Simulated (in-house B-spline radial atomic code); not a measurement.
Checks on a self-consistent run for Ra5+, [Kr] 4d9 4f14 5s2 5p6 5d10 6s2 6p3 10g1. Level of theory: Dirac-Hartree-Fock, average of configuration, Fermi nucleus of rms radius 5.7211 fm; calculated with a radial B-spline atomic code at the basis-set limit.

```csv
orbital,q,ε (Eh),<1/r>,<r²>,small-component weight
1s1/2,2,-3849.45324,113.391,0.000296348,0.11483
2s1/2,2,-716.33557,28.4196,0.00439481,0.026855
2p1/2,2,-688.79248,28.3291,0.00306373,0.026937
2p3/2,4,-575.62043,21.6375,0.00423103,0.023181
3s1/2,2,-183.21845,10.3983,0.0283503,0.0091757
3p1/2,2,-170.77840,10.2939,0.0256434,0.0091123
3p3/2,4,-144.71095,8.53932,0.0317883,0.0080281
3d3/2,4,-124.86099,8.41535,0.0241329,0.0078722
3d5/2,6,-119.49852,8.04485,0.02579,0.0075897
4s1/2,2,-48.94962,4.44216,0.132488,0.0032569
4p1/2,2,-43.35362,4.33137,0.133118,0.0031582
4p3/2,4,-36.58905,3.74916,0.160352,0.0027733
4d3/2,3.6,-27.68616,3.55004,0.164074,0.0025486
4d5/2,5.4,-26.41615,3.42168,0.17327,0.0024463
4f5/2,6,-14.58818,3.1415,0.169233,0.0021037
4f7/2,8,-14.27384,3.09365,0.173791,0.0020621
5s1/2,2,-12.82540,1.92668,0.591106,0.00097672
5p1/2,2,-10.63114,1.81712,0.650988,0.00089207
5p3/2,4,-9.09682,1.61043,0.781138,0.00076876
5d3/2,4,-5.75191,1.4157,1.00273,0.00062693
5d5/2,6,-5.52064,1.36796,1.0613,0.00059568
6s1/2,2,-3.80079,0.846013,2.70563,0.00025666
6p1/2,1,-3.14917,0.772079,3.2069,0.00022046
6p3/2,2,-2.84143,0.697341,3.7931,0.00018891
10g7/2,0.44444,-0.18427,0.0645708,580.07,5.6461e-06
10g9/2,0.55556,-0.18432,0.0645981,579.697,5.6521e-06
```

Electron-electron repulsion V_ee = 8751.6357 hartree.

Question: What total energy follows from the eigenvalues?

Answer: The eigenvalues count the repulsion twice, so E = Σqε - V_ee = -16245.966 - 8751.636 = -24997.602 hartree; the run printed -24997.602.

Question: Does the Dirac virial theorem hold?

Answer: For a point nucleus E = -2c²Σq·w, with w the small-component weight. Here Σq·w = 0.66512 and c = 137.0360, so the ratio E/(-2c²Σq·w) is 1.000696; the finite nucleus accounts for the departure from 1.

Question: What diamagnetic shielding (Lamb formula) and susceptibility (Langevin formula) do the radii give?

Answer: σ = (α²/3)Σq<1/r> = 723.424/(3·137.036²) = 12841 ppm, and χ = -0.79199×10⁻⁶·Σq<r²> = -489.2×10⁻⁶ cm³/mol with Σq<r²> = 617.68 bohr². Both are non-relativistic formulas without the paramagnetism of open shells; for so heavy an element the full relativistic shielding is larger by tens of per cent and can be twice as large.

The calculation behind this took 3.8 s of wall time on one thread (processor not recorded).
